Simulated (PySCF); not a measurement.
A PySCF script (with the pyscf-properties extension) for the NMR shieldings of `CB(C)[SiH2][GeH2][GeH3]`, C$_{2}$H$_{13}$BGe$_{2}$Si, on a PBE0-D3(BJ)/def2-SVP geometry:

```python
import basis_set_exchange as bse
import numpy as np
from pyscf import gto, dft
from pyscf.prop import nmr

atoms = """
C    -1.747612    1.149280    1.191135
B    -1.448276    0.364180   -0.130221
C    -1.834988   -1.145703   -0.281146
Si   -0.439471    1.307933   -1.613801
Ge    1.846940    1.294776   -0.889230
Ge    2.297610   -0.752607    0.327066
H    -2.770291    1.554648    1.043853
H    -1.102635    2.017126    1.394561
H    -1.801594    0.505810    2.084464
H    -2.577962   -1.498522    0.451644
H    -0.900034   -1.706429   -0.073551
H    -2.135775   -1.446098   -1.296540
H    -0.829882    2.745492   -1.791011
H    -0.495059    0.634643   -2.952004
H     2.104183    2.483898    0.061495
H     2.828367    1.416495   -2.073635
H     3.751730   -0.837951    0.828572
H     1.357092   -0.839403    1.547469
H     2.016006   -1.978328   -0.565920
"""
names = dict.fromkeys(["C", "B", "Si", "Ge", "H"], "pcSseg-1")
basis = {el: gto.basis.parse(bse.get_basis(n, elements=[el], fmt="nwchem")) for el, n in names.items()}
mol = gto.M(atom=atoms, basis=basis, charge=0, verbose=0)
mf = dft.RKS(mol, xc="B3LYP")
mf.grids.level = 2
mf.grids.alignment = dft.numint.BLKSIZE   # the property module wants whole blocks of grid points
mf.conv_tol = 1e-9
mf.kernel()

calc = nmr.RKS(mf)   # GIAO
C = mf.mo_coeff
Co = C[:, mf.mo_occ > 0]
resp = mf.gen_response(singlet=True, hermi=2)
def vind(x):   # induced exchange potential for any number of trial vectors
    d = np.einsum("pi,xij,qj->xpq", C, 2 * x.reshape(-1, C.shape[1], Co.shape[1]), Co, optimize=True)
    return np.einsum("xpq,pi,qj->xij", resp(d - d.transpose(0, 2, 1)), C, Co, optimize=True).ravel()
mo1, _ = nmr.rhf.solve_mo1(calc, with_cphf=vind)
sigma = calc.kernel(mo1)
for i, s in enumerate(sigma):   # ppm
    w = np.linalg.eigvalsh((s + s.T) / 2)
    print("%2d %-2s iso %8.1f  s11 %8.1f  s22 %8.1f  s33 %8.1f" % (i, mol.atom_pure_symbol(i), w.mean(), *w))
```

Q: What are the results?

A: 
```
 0 C  iso    156.5  s11    130.8  s22    166.2  s33    172.5
 1 B  iso     -8.9  s11    -86.4  s22    -63.7  s33    123.5
 2 C  iso    156.0  s11    128.9  s22    163.2  s33    176.0
 3 Si iso    433.8  s11    397.6  s22    441.8  s33    461.9
 4 Ge iso   1654.2  s11   1621.2  s22   1641.4  s33   1700.2
 5 Ge iso   1611.7  s11   1593.4  s22   1605.3  s33   1636.3
 6 H  iso     30.6  s11     26.3  s22     29.3  s33     36.4
 7 H  iso     29.6  s11     26.3  s22     30.4  s33     32.2
 8 H  iso     29.9  s11     27.7  s22     28.2  s33     33.8
 9 H  iso     29.9  s11     26.5  s22     28.6  s33     34.7
10 H  iso     30.5  s11     26.9  s22     29.0  s33     35.5
11 H  iso     29.5  s11     25.4  s22     29.3  s33     33.8
12 H  iso     27.6  s11     24.7  s22     25.1  s33     33.2
13 H  iso     27.9  s11     24.9  s22     25.3  s33     33.4
14 H  iso     28.0  s11     22.0  s22     22.4  s33     39.5
15 H  iso     27.9  s11     21.5  s22     22.2  s33     39.9
16 H  iso     27.7  s11     20.9  s22     22.0  s33     40.0
17 H  iso     28.2  s11     21.5  s22     24.8  s33     38.4
18 H  iso     27.9  s11     21.7  s22     23.5  s33     38.6
```

These numbers come from an equivalent density-fitted implementation of the same equations, which agrees with the script to about 0.01 ppm for H and up to a few tenths of a ppm for heavy atoms, so last digits may differ.

Q: Turn these shieldings into chemical shifts. Chemical shifts δ = σref − σ; $^{13}$C (σ = 179.24 ppm), $^{29}$Si (σ = 337.86 ppm), $^{1}$H (σ = 31.38 ppm) against TMS; $^{11}$B (σ = 97.83 ppm) against BF3·OEt2; $^{73}$Ge (σ = 1291.94 ppm) against GeMe4, all at this level.

A: Averaging equivalent atoms: C 0/2: 23.0; B 1: 106.7; Si 3: -95.9; Ge 5: -320; Ge 4: -362; H 12/13: 3.62; H 14/15: 3.46; H 16/17/18: 3.44; H 6/7/8/9/10/11: 1.37 ppm. 

Relativistic effects, spin–orbit coupling among them, are left out; they matter for Ge and for the light atoms bonded to it.

Size and cost of the density-fitted run: 222 basis functions, 83 s wall time on 1 thread of an Arm Neoverse N1, shared host; peak memory 1.3 GiB.
